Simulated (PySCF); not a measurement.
The same groups moved round the core (styrene fluoro+silyl). Gas-phase values, no solvent. One relaxed conformer stands for each flexible species; it need not be the lowest. Strings in code marks are SMILES. All members: neutral, multiplicity 1. Level: ωB97X-D3(BJ)/def2-TZVP // PBE0-D3(BJ)/def2-SVP (PySCF). Delta-SCF ions had no search for a lower state.  The removal energy is E(N − 1 electrons) − E(N electrons) at the parent's geometry; ε(HOMO) is measured against the vacuum level.

| species | −ε(HOMO) (eV) | vertical ionisation energy (Delta-SCF) (eV) |
|---|---|---|
| `C=Cc1ccc(F)c([SiH3])c1` (C–C–C–C torsion 1°) | 8.76 | 8.44 |
| `C=Cc1ccc(F)cc1[SiH3]` (C–C–C–C torsion 20°) | 8.81 | 8.49 |
| `C=Cc1cc([SiH3])ccc1F` (C–C–C–C torsion 3°) | 8.91 | 8.58 |
| `C=Cc1ccc([SiH3])c(F)c1` (C–C–C–C torsion 179°) | 8.97 | 8.65 |
| `C=Cc1cc(F)cc([SiH3])c1` (C–C–C–C torsion 1°) | 8.99 | 8.67 |
| `C=Cc1c(F)cccc1[SiH3]` (C–C–C–C torsion 145°) | 9.04 | 8.71 |
| `C=Cc1cc(F)ccc1[SiH3]` (C–C–C–C torsion 20°) | 9.05 | withheld |
| `C=C([SiH3])c1cccc(F)c1` (Si–C–C–C torsion 144°) | 9.11 | 8.79 |

Problem. Fit vertical ionisation energy (Delta-SCF) = a + b·x to the 7 complete rows by least squares, with x = −ε(HOMO) in eV. Give a, b and the rms residual, and predict the withheld value.

Solution. Means of the 7 rows: x̄ = 8.9414, ȳ = 8.6186 eV. Σ(x − x̄)² = 0.092486 and Σ(x − x̄)(y − ȳ) = 0.091814, so b = 0.993 and a = ȳ − b·x̄ = -0.260 eV. The rms residual is 0.004 eV. At x = 9.05 the line gives 8.73 eV. The run for `C=Cc1cc(F)ccc1[SiH3]` (C–C–C–C torsion 20°) gave 8.72 eV, so the line agrees to within 0.01 eV, the rounding step of the table.

Codes: PySCF.
